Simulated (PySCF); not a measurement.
Match the calculated data to a structure.

All candidates are C7H10.

* Couplings: largest of the computed one-bond spin–spin couplings (means over like bonds): 13C–1H +260.7, 13C–13C +195.3, 13C–1H +139.3 (×2), 13C–1H +139.1, 13C–1H +136.7 (×2), 13C–1H +135.9 (×2), 13C–1H +134.8 (×2), 13C–13C +73.9 Hz [B3LYP/pcJ-1, spin–dipole term left out]
* Rotational structure: rotational constants A, B, C: 5.678, 1.897, 1.627 GHz [GFN2-xTB]
* UV, first state: lowest singlet excitation: 6.54 eV (189 nm, f = 0.005) [TDDFT B3LYP/def2-SVPD]
* 13C NMR: chemical shifts (computed TMS as zero) by class: 95.6 (1 C), 73.7 (1 C), 38.6 (2 C), 31.4 (2 C), 29.0 (1 C) ppm [GIAO PBE0/pcSseg-1]
* Dipole: 1.00 D [B3LYP/def2-SVPD]
* UV, strongest line: among the 8 lowest singlet transitions: S7 at 7.60 eV (163 nm, f = 0.044) [TDDFT B3LYP/def2-SVPD]

Gas-phase values; electronic properties from PySCF, density fitting. Levels stand in brackets. The structure is a single GFN2-xTB conformer in the gas phase; no vibrational or solvent corrections. NMR classes are plain means over equivalent atoms (diastereotopic ones count apart unless rotation or inversion swaps them), as if these changed places fast.

Question: Which candidate is it?
A. `C#C[C@@H](C)C(=C)C`
B. `C#CC1CCCC1`
C. `CCC1=CC=CC1`
D. `CC1=CCC=CC1`
E. `C=C1CC/C1=C\C`

Answer: B. It is `C#CC1CCCC1`. Numbering: `[CH:1]#[C:2][CH:3]1[CH2:4][CH2:5][CH2:6][CH2:7]1`. Its formula, C7H10, gives 3 degrees of unsaturation: 1 ring and 2 π bonds in the structure found. 7 carbons fall into 5 classes; from least to most shielded: alkyne carbon [C2] (95.6 ppm), terminal alkyne carbon [C1] (73.7 ppm), ring CH2 carbon [C4/C7] (38.6 ppm, 2 C, up to 2.6 ppm apart in this geometry), ring CH2 carbon [C5/C6] (31.4 ppm, 2 C), propargylic carbon [C3] (29.0 ppm). The couplings run between: +260.7 Hz, terminal alkyne carbon [C1] and its hydrogen; +195.3 Hz, terminal alkyne carbon [C1] and alkyne carbon [C2]; +139.3 Hz, ring CH2 carbon [C4] and its hydrogen (with 1 like pair); +139.1 Hz, propargylic carbon [C3] and its hydrogen; +136.7 Hz, ring CH2 carbon [C4] and its hydrogen (with 1 like pair); +135.9 Hz, ring CH2 carbon [C5] and its hydrogen (with 1 like pair); +134.8 Hz, ring CH2 carbon [C5] and its hydrogen (with 1 like pair); +73.9 Hz, alkyne carbon [C2] and propargylic carbon [C3]. The optimised geometry has point group C1 and is an asymmetric top.

The others, at the same levels:
- `C#C[C@@H](C)C(=C)C` fails: it has 7 carbon classes against 5; its computed 13C shifts are 157.3 (1 C), 119.4 (1 C), 93.0 (1 C), 76.3 (1 C), 34.5 (1 C), 26.6 (1 C), 26.0 (1 C) ppm and rotational constant A is 3.915 GHz (against 5.678 GHz).
- `CCC1=CC=CC1` fails: it has 7 carbon classes against 5; its computed 13C shifts are 161.0 (1 C), 139.9 (1 C), 139.2 (1 C), 134.3 (1 C), 44.8 (1 C), 29.7 (1 C), 19.1 (1 C) ppm and rotational constant A is 6.332 GHz (against 5.678 GHz).
- `C=C1CC/C1=C\C` fails: it has 7 carbon classes against 5; its computed 13C shifts are 155.2 (1 C), 146.0 (1 C), 124.5 (1 C), 108.0 (1 C), 27.9 (1 C), 25.9 (1 C), 17.1 (1 C) ppm, rotational constant A is 4.836 GHz (against 5.678 GHz) and smallest rotational constant is 1.437 GHz (against 1.627 GHz).
- `CC1=CCC=CC1` fails: it has 7 carbon classes against 5; its computed 13C shifts are 137.7 (1 C), 131.2 (1 C), 131.2 (1 C), 125.9 (1 C), 34.5 (1 C), 31.8 (1 C), 27.1 (1 C) ppm and rotational constant A is 4.892 GHz (against 5.678 GHz).

Each candidate is one conformer, not necessarily the lowest. The conformers computed, where there is a choice (atom-mapped SMILES and torsion angles):
- `[CH:1]#[C:2][C@@H:3]([CH3:4])[C:5](=[CH2:6])[CH3:7]`: C2–C3–C5–C6 -37°
- `[CH3:1][CH2:2][C:3]1=[CH:4][CH:5]=[CH:6][CH2:7]1`: C1–C2–C3–C4 -119°

The conformers of `C#CC1CCCC1` aren't listed.

Time and hardware: 11 timed runs behind this (inputs of 17 atoms) took 16 to 98 s of wall time each (median 32 s), on one thread of Arm Neoverse V2 (where recorded). Among them: PBE0/pcSseg-1 NMR shielding (5 runs), 16 to 70 s each; TDDFT B3LYP/def2-SVPD, 38 s; TDDFT PBE0/def2-SVPD (2 runs), 32 to 98 s each; B3LYP/pcJ-1 indirect spin-spin coupling, 70 s. Each time covers all that its run computed. Some hosts were shared with other jobs.
